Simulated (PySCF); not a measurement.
C$_{2}$HCl$_{2}$, charge +1, singlet, at a GFN2-xTB geometry (a state made from the parent by changing its charge); MP2/6-31G** (PySCF).

The PySCF input:
```python
from pyscf import gto, scf, mp

mol = gto.Mole()
mol.atom = '''
    Cl    2.053182   -0.566584    0.151977
    C     0.513949   -0.402768    0.063516
    C    -0.767084   -0.360045   -0.000968
    Cl   -1.889097    0.914468   -0.178212
    H    -1.270631   -1.337155    0.070711
'''
mol.basis = '6-31g**'
mol.charge = 1
mol.spin = 0
mol.verbose = 4
mol.build()

mf = scf.RHF(mol)
mf.kernel()

pt = mp.MP2(mf, frozen=12)
pt.kernel()
print('E(MP2) = %.10f' % pt.e_tot)
```

Output, abridged:

```
PySCF version 2.14.0

[INPUT] verbose = 4
[INPUT] num. atoms = 5
[INPUT] num. electrons = 46
[INPUT] charge = 1
[INPUT] spin (= nelec alpha-beta = 2S) = 0
[INPUT] symmetry False subgroup None
[INPUT] Mole.unit = angstrom
[INPUT] Symbol           X                Y                Z      unit          X                Y                Z       unit  Magmom
[INPUT]  1 Cl     2.053182000000  -0.566584000000   0.151977000000 AA    3.879951663887  -1.070688586561   0.287194907233 Bohr   0.0
[INPUT]  2 C      0.513949000000  -0.402768000000   0.063516000000 AA    0.971222851994  -0.761121211739   0.120027844528 Bohr   0.0
[INPUT]  3 C     -0.767084000000  -0.360045000000  -0.000968000000 AA   -1.449578674536  -0.680386442519  -0.001829254889 Bohr   0.0
[INPUT]  4 Cl    -1.889097000000   0.914468000000  -0.178212000000 AA   -3.569875952737   1.728094069679  -0.336771872111 Bohr   0.0
[INPUT]  5 H     -1.270631000000  -1.337155000000   0.070711000000 AA   -2.401144595382  -2.526856736093   0.133624423994 Bohr   0.0

nuclear repulsion = 167.081829204469
number of shells = 31
number of NR pGTOs = 163
number of NR cGTOs = 69
basis = 6-31g**
ecp = {}

******** <class 'pyscf.scf.hf.RHF'> ********
method = RHF
initial guess = minao
damping factor = 0
level_shift factor = 0
DIIS = <class 'pyscf.scf.diis.CDIIS'>
diis_start_cycle = 1
diis_space = 8
diis_damp = 0
SCF conv_tol = 1e-09
SCF conv_tol_grad = None
SCF max_cycles = 50
direct_scf = True
direct_scf_tol = 1e-13
Set gradient conv threshold to 3.16228e-05
Initial guess from minao.
init E= -996.157722487993
  HOMO = -0.225097289078801  LUMO = -0.0787842060258237  gap/eV = 3.98138
cycle= 1 E= -994.699703786794  delta_E= 1.46  |g|= 0.687  |ddm|= 2.48
  HOMO = -0.649970837058526  LUMO = -0.382676499312072  gap/eV = 7.27345
cycle= 2 E= -994.808464081363  delta_E= -0.109  |g|= 0.434  |ddm|= 1.48
  HOMO = -0.621006088462694  LUMO = -0.244167684610026  gap/eV = 10.25430
cycle= 3 E= -994.859786152677  delta_E= -0.0513  |g|= 0.07  |ddm|= 0.529
  HOMO = -0.615597502448157  LUMO = -0.228906306610132  gap/eV = 10.52240
cycle= 4 E= -994.862298043099  delta_E= -0.00251  |g|= 0.0258  |ddm|= 0.153
  HOMO = -0.618553852393692  LUMO = -0.226587925322794  gap/eV = 10.66594
cycle= 5 E= -994.862798266245  delta_E= -0.0005  |g|= 0.00876  |ddm|= 0.0616
  HOMO = -0.619567763883055  LUMO = -0.226278699794652  gap/eV = 10.70194
cycle= 6 E= -994.862877387323  delta_E= -7.91e-05  |g|= 0.00464  |ddm|= 0.0303
  HOMO = -0.619698764257723  LUMO = -0.225543733764102  gap/eV = 10.72550
cycle= 7 E= -994.86288890421  delta_E= -1.15e-05  |g|= 0.000973  |ddm|= 0.00931
  HOMO = -0.619587234380089  LUMO = -0.225320028626661  gap/eV = 10.72856
cycle= 8 E= -994.862889787251  delta_E= -8.83e-07  |g|= 0.000343  |ddm|= 0.00251
  HOMO = -0.61961369311187  LUMO = -0.225279350031939  gap/eV = 10.73038
cycle= 9 E= -994.862889874856  delta_E= -8.76e-08  |g|= 0.000104  |ddm|= 0.000814
  HOMO = -0.619601907982334  LUMO = -0.225278902256502  gap/eV = 10.73008
cycle= 10 E= -994.862889886602  delta_E= -1.17e-08  |g|= 2.93e-05  |ddm|= 0.000359
  HOMO = -0.619603464849574  LUMO = -0.225280668087814  gap/eV = 10.73007
cycle= 11 E= -994.862889887609  delta_E= -1.01e-09  |g|= 7.63e-06  |ddm|= 0.000119
  HOMO = -0.619603276225638  LUMO = -0.225280254510926  gap/eV = 10.73008
cycle= 12 E= -994.862889887672  delta_E= -6.37e-11  |g|= 3.22e-06  |ddm|= 3.07e-05
  HOMO = -0.619603494159731  LUMO = -0.225280839131773  gap/eV = 10.73007
Extra cycle  E= -994.86288988768  delta_E= -8.19e-12  |g|= 1.76e-06  |ddm|= 9.53e-06
converged SCF energy = -994.86288988768

******** <class 'pyscf.mp.mp2.RMP2'> ********
nocc = 11, nmo = 57
frozen orbitals 12
E(RMP2) = -995.359086817001  E_corr = -0.496196929320824
E(SCS-RMP2) = -995.346077601675  E_corr = -0.483187713994678
E_corr(same-spin) = -0.129517616758052
E_corr(oppo-spin) = -0.366679312562773
E(MP2) = -995.3590868170
```
